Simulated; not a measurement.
Minus the highest occupied eigenvalue as an estimate of the ionisation energy, Fm80+ to Fm99+. The LB94 potential has the -1/r tail that LDA and GGA lack but no energy functional. Calculated with a radial shooting solver on a logarithmic mesh with Libxc functionals: scalar-relativistic Kohn-Sham, LB94 model potential, spin-polarised, spherical densities, finite nucleus; open shells are filled with parallel spins first (spin-orbit coupling, left out, can overturn this in heavy ions); Fermi nuclear charge, rms radius 5.89 fm (estimated from 0.836 A^(1/3) + 0.57 fm).

species  configuration     HOMO  -e(HOMO) (eV)  <r> (bohr)  IE, NIST (eV)    kind
Fm80+         [Ar] 3d2    3d up        10888.1       0.115          11080  theory
Fm81+         [Ar] 3d1    3d up        11089.0       0.115          11280  theory
Fm82+             [Ar]       3p        12245.5       0.127          11850  theory
Fm83+     [Ne] 3s2 3p5  3p down        12427.6       0.127          12020  theory
Fm84+     [Ne] 3s2 3p4  3p down        12610.3       0.126          12220  theory
Fm85+     [Ne] 3s2 3p3    3p up        12820.4       0.126          12390  theory
Fm86+     [Ne] 3s2 3p2    3p up        13005.6       0.125          14180  theory
Fm87+     [Ne] 3s2 3p1    3p up        13191.2       0.125          14400  theory
Fm88+         [Ne] 3s2       3s        14925.6       0.121          14800  theory
Fm89+         [Ne] 3s1    3s up        15126.7       0.121          15000  theory
Fm90+             [Ne]       2p          31752      0.0473          30300  theory
Fm91+     [He] 2s2 2p5  2p down          32239      0.0471          30800  theory
Fm92+     [He] 2s2 2p4  2p down          32724      0.0468          31300  theory
Fm93+     [He] 2s2 2p3    2p up          33322      0.0466          31800  theory
Fm94+     [He] 2s2 2p2    2p up          33820      0.0464          38400  theory
Fm95+     [He] 2s2 2p1    2p up          34315      0.0461          39100  theory
Fm96+         [He] 2s2       2s          40098      0.0487          40000  theory
Fm97+         [He] 2s1    2s up          40610      0.0486          40482  theory
Fm98+             [He]       1s         158751      0.0119         158171  theory
Fm99+              1s1    1s up         160954      0.0119         160808  theory

Reference values: NIST Atomic Spectra Database (exp. = measured, semi-emp. = semi-empirical, theory = theoretical value adopted there). Open shells are spherical and high-spin; term and fine-structure splittings are not resolved. Spin-orbit splitting is averaged out at the scalar-relativistic level.

Cost: 20 timed runs behind this took 0.03 to 0.17 s of wall time each (median 0.11 s), on one thread (processor not recorded).
